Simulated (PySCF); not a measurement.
Delta-SCF ions had no search for a lower state. Excitations are Tamm–Dancoff values on a coarser integration grid. The basis has no diffuse functions, so Rydberg states are missing or too high.

# H6N2Si2, SMILES `N(=[SiH]\N)/[SiH3]` (charge 0, multiplicity 1)

Computed with PBE-D3(BJ)/def2-TZVP (PySCF).

```yaml
HOMO: -5.79 eV
dipole_moment: 4.75 D
HOMO–LUMO gap: 4.19 eV
LUMO: -1.60 eV
S1 excitation (TDA): 4.27 eV
S1 oscillator strength: 0.000
brightest of the four lowest singlets (TDA): 5.15 eV
T1 excitation (TDA): 3.89 eV
S1–T1 gap (TDA): 0.39 eV
vertical ionisation energy (Delta-SCF): 8.76 eV
total_energy: -691.7694 Ha
cost: very roughly 2.4 core-minutes
```

```xyz
10

N      1.8611    -1.2812    -0.8720
Si     0.8422    -0.6345     0.3108
N     -0.3886     0.3083    -0.0262
Si    -1.6885     1.2050     0.6126
H      2.6479    -1.8825    -0.6521
H      1.7392    -1.1014    -1.8635
H      1.3407    -1.1235     1.6289
H     -1.5603     2.6527     0.2403
H     -2.9905     0.7109     0.0550
H     -1.8032     1.1462     2.1121
```
